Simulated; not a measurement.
Q: The mean radii <r> (bohr) of the occupied orbitals of an atom or ion are listed with their occupations. All-electron calculation, scalar-relativistic Kohn-Sham, LB94 model potential, spin-polarised, spherical densities, finite nucleus; Fermi nuclear charge, rms radius of each element as measured or else 0.836 A^(1/3) + 0.57 fm. Program: a radial shooting solver on a logarithmic mesh with Libxc functionals.

| orbital | occ. | <r> |
|---|---|---|
| 1s down | 1 | 0.01067 |
| 1s up | 1 | 0.01067 |
| 2s up | 1 | 0.04475 |
| 2s down | 1 | 0.04475 |
| 2p up | 3 | 0.04404 |
| 2p down | 3 | 0.04404 |
| 3s up | 1 | 0.1163 |
| 3s down | 1 | 0.1163 |
| 3p up | 3 | 0.1245 |
| 3p down | 3 | 0.1245 |
| 3d up | 5 | 0.1144 |
| 3d down | 5 | 0.1144 |
| 4s up | 1 | 0.2489 |
| 4s down | 1 | 0.2489 |
| 4p up | 3 | 0.2756 |
| 4p down | 3 | 0.2756 |
| 4d up | 5 | 0.2844 |
| 4d down | 5 | 0.2844 |
| 4f up | 7 | 0.2714 |
| 4f down | 7 | 0.2714 |
| 5s up | 1 | 0.4949 |
| 5s down | 1 | 0.4949 |
| 5p up | 3 | 0.5691 |
| 5p down | 3 | 0.5692 |
| 5d up | 5 | 0.6488 |
| 5d down | 5 | 0.6493 |
| 6s down | 1 | 1.044 |
| 6s up | 1 | 1.045 |
| 6p down | 3 | 1.309 |
| 6p up | 3 | 1.318 |
| 5f down | 7 | 0.8270 |
| 5f up | 7 | 0.8261 |
| 7s up | 1 | 2.619 |
| 7s down | 1 | 2.621 |
| 6d up | 4 | 2.000 |

Name the element and its charge. Open shells, if any, are filled with parallel spins first.

A: Z = 107, bohrium, charge +1: Bh+ in [Rn] 5f14 6d4 7s2. The 1s radius gives Z: for a bare nucleus <r> = (2 gamma + 1)/(2Z) with gamma = sqrt(1 - (Z/c)^2), 0.01051 bohr for Z = 107, and screening makes it slightly larger (0.01067 here). The occupations add up to 106, and the charge is Z minus that.

The run behind this took 0.5 s (wall time) on one thread (processor not recorded).
